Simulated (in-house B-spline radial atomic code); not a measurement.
Binding energies in Lr⁵⁺

NIST's tabulated ground configuration is [Rn] 5f12; each binding energy is the energy of the ion with one electron taken from that subshell, relaxed, less that of the parent. Level of theory: Dirac-Hartree-Fock, average of configuration, Fermi nucleus of rms radius 5.94651 fm; calculated with a radial B-spline atomic code at the basis-set limit. Energies include first-order Breit, QED and recoil terms.

```csv
subshell,X-ray name,binding energy (eV),-ε (eV),relaxation (eV)
1s,K,153031,154251.7,116.6
2s,L1,30166.4,30400.1,69.5
2p1/2,L2,29177.1,29421.2,76.4
2p3/2,L3,22432.3,22585.3,67.4
3s,M1,8009.8,8085.7,40.0
3p3/2,M3,5945.5,6000.2,37.1
3d5/2,M5,4954.5,5003.4,39.8
4s,N1,2260,2288.9,19.6
4p1/2,N2,2047.6,2076.5,19.9
4d3/2,N4,1269.8,1290.0,17.9
4d5/2,N5,1191.9,1210.4,17.1
5s,O1,593.8,604.3,8.1
5p1/2,O2,503,512.9,7.8
5p3/2,O3,386.1,393.1,6.2
5d3/2,O4,251.5,257.3,5.5
5d5/2,O5,234,239.1,5.0
6s,P1,142.2,144.1,1.4
6p1/2,P2,110.4,112.0,1.2
6p3/2,P3,87.88,88.70,0.71
5f,-,80.8,83.75,3.15
```

Relaxation = -ε minus the binding energy without Breit, QED and recoil terms.

Emission lines follow as differences of binding energies, with λ = 12398.42 eV·Å / E:

| line | holes | energy (eV) | wavelength (Å) |
| --- | --- | --- | --- |
| K-L3 | 1s → 2p3/2 | 130598.3 | 0.094936 |
| K-L2 | 1s → 2p1/2 | 123853.5 | 0.10011 |
| K-M3 | 1s → 3p3/2 | 147085.1 | 0.084294 |
| L3-M5 | 2p3/2 → 3d5/2 | 17477.8 | 0.70938 |
| L1-M3 | 2s → 3p3/2 | 24220.9 | 0.51189 |
| L3-M1 | 2p3/2 → 3s | 14422.5 | 0.85966 |
| L2-N4 | 2p1/2 → 4d3/2 | 27907.3 | 0.44427 |

Question: What screening constant σ does Moseley's law, E = (3/4)·13.6057 eV·(Z - σ)², need for K-L3?

Answer: σ = -10.13.

Moseley's non-relativistic formula needs a falling, then negative, screening constant for heavy elements, because relativity binds the 1s electron more strongly than the formula allows.

Question: What does it cost to remove both a 2p1/2 and a 6s electron?

Answer: 29340 eV, which is 20.65 eV more than the two single binding energies together.

Question: What does it cost to remove both a 4s and a 6p1/2 electron?

Answer: 2389.4 eV, which is 19.03 eV more than the two single binding energies together.

Run times: 39 timed runs behind this took 1.5 to 2 s of wall time each (median 1.6 s), on one thread (processor not recorded).
